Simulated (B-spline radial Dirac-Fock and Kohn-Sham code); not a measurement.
## Photoemission from Fl at 2270 eV, detector at θ = 54.7°, φ = 0°

System: neutral flerovium, configuration [Rn] 5f14 6d10 7s2 7p2 (predicted ground configuration). The computed values come from a radial atomic solver: Dirac-Hartree-Slater photoionisation with a Latter tail; cross sections with all multipoles, angular parameters from the dipole term and its interference with E2. Thresholds are orbital energies of the model. For linearly polarised light dσ/dΩ = σ/(4π) [1 + β P₂(cos θ) + (δ + γ cos²θ) sin θ cos φ], with θ from the polarisation vector and φ the angle between the beam and the projection of the electron momentum on the plane normal to the polarisation. The dipole factor is 1 + βP₂ and the non-dipole term is the rest of the bracket. Open shells are filled statistically over j.

The run's input, task.json:

```json
{"items": [{
  "Z": 114,
  "q": 0,
  "cfg": [[1, 0, 2], [2, 0, 2], [2, 1, 6], [3, 0, 2], [3, 1, 6], [3, 2, 10], [4, 0, 2], [4, 1, 6], [4, 2, 10], [4, 3, 14], [5, 0, 2], [5, 1, 6], [5, 2, 10], [5, 3, 14], [6, 0, 2], [6, 1, 6], [6, 2, 10], [7, 0, 2], [7, 1, 2]],
  "A": 290,
  "rrms": 6.1036,
  "do": "xps",
  "hv": [55.6, 75.9, 79.8, 80, 84.2, 101.0, 150, 172.0, 189.0, 200, 224.0, 403.0, 563.0, 747.0, 1030.0, 1253.6, 1560.0, 1790.0, 2000, 2270.0, 2350.0, 3010.0, 5290.0, 5370.0, 5414.7, 5600.0, 6000, 9430.0, 10300.0, 15000]
}]}
```

Run with: `python xray2_run.py task.json out`

```csv
subshell,threshold (eV),σ (kb),β,γ,δ,dipole factor,non-dipole term,dσ/dΩ (kb/sr)
4p3/2,2155.1,82.3,-0.38,-0.31,0.283,1.000,+0.147,7.51
4d3/2,1771.3,122,0.02,0.07,0.223,1.000,+0.200,11.7
4d5/2,1636.6,193,0.62,0.27,0.120,1.001,+0.173,18.1
4f5/2,1132.6,302,0.78,-0.11,0.022,1.001,-0.011,23.8
4f7/2,1092.4,380,0.83,-0.11,0.028,1.001,-0.007,30.0
5s,865.0,7.02,0.38,0.82,0.020,1.000,+0.238,0.692
5p1/2,754.6,4.12,0.44,1.28,-0.043,1.000,+0.314,0.431
5p3/2,507.4,29.4,0.87,0.42,0.010,1.001,+0.123,2.63
5d3/2,343.6,35.0,0.77,0.15,0.002,1.001,+0.042,2.91
5d5/2,308.8,52.3,1.28,0.09,-0.001,1.001,+0.023,4.26
5f5/2,113.3,45.9,1.09,0.03,0.040,1.001,+0.041,3.81
5f7/2,105.6,57.4,1.11,0.04,0.044,1.001,+0.046,4.78
6s,169.7,2.03,0.56,0.86,0.012,1.000,+0.243,0.201
6p1/2,128.1,1.20,0.74,1.30,-0.071,1.001,+0.296,0.124
6p3/2,73.19,6.41,0.99,0.38,-0.006,1.001,+0.100,0.562
6d3/2,24.21,5.04,0.88,0.12,-0.006,1.001,+0.027,0.412
6d5/2,19.46,6.96,1.35,0.05,-0.004,1.001,+0.011,0.561
7s,18.07,0.313,0.60,0.86,0.010,1.001,+0.243,0.0310
7p1/2,8.88,0.0437,0.79,1.28,-0.072,1.001,+0.290,0.00449
7p3/2,4.32,0.123,1.00,0.38,-0.008,1.001,+0.096,0.0107
```
